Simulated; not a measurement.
Reactions of CH$_{7}$FGeSi (`F[SiH2][CH2][GeH3]`).

Isolated molecules relaxed with PBE0-D4/def2-TZVP; ΔE leaves out vibrations. CCSD(T)/CBS is the MP2 limit (def2-TZVPP, def2-QZVPP) plus CCSD(T) − MP2 in def2-TZVPP, frozen cores. This one scheme is used for every species. DFT in def2-TZVPP. For Br, Ga, Ge outer-core shells are correlated without core-valence functions, which leaves a few kJ/mol of doubt a bond. Scalar relativity is left out up to krypton. Each species was taken in one conformer, which may not be the lowest.

| reaction | PBE0-D4 (kJ/mol) | ωB97M-V (kJ/mol) | ωB97X-V (kJ/mol) |
| --- | --- | --- | --- |
| `F[SiH2][CH2][GeH3]` + `[OH][Ga]([Br])[Br]` → `O[SiH2][CH2][GeH3]` + `[F][Ga]([Br])[Br]` | 25 | 25 | 25 |
| `F[SiH2][CH2][GeH3]` + `CCN` → `CC[NH][GeH3]` + `C[SiH2]F` | -6 | -8 | -10 |
| `F[SiH2][CH2][GeH3]` + `CC(C)[SiH3]` → `CC([SiH3])[SiH2]F` + `C[CH2][GeH3]` | 9 | 10 | 10 |
| `F[SiH2][CH2][GeH3]` + `N[SiH](O)O` → `[NH2][GeH3]` + `O[SiH](O)C[SiH2]F` | 41 | 41 | 40 |
| `F[SiH2][CH2][GeH3]` + `NCS` → `SC[NH][GeH3]` + `C[SiH2]F` | -19 | -20 | -21 |
| `F[SiH2][CH2][GeH3]` → `[CH3][GeH3]` + `F[SiH]` | 222 | 206 | 221 |
| `F[SiH2][CH2][GeH3]` + H₂S → `F[SiH2]CS` + GeH₄ | 47 | 48 | 47 |

Task: Give the CCSD(T)/CBS values in the same order. (Estimate.)

Result: the program gave: 31, -7, 11, 47, -19, 216, 54 kJ/mol.

Largest T1 diagnostic: 0.015, for `F[SiH]`.

Wall-clock times of runs on species here: PBE0-D4/def2-TZVP vibrational analysis (17 runs), 2.9 s to 4.9 min each. They ran on 2 to 4 threads of various AMD EPYC and Arm Neoverse processors (where recorded), plus one NVIDIA H100 GPU for one of the runs. Some shared hosts and GPUs; development build.
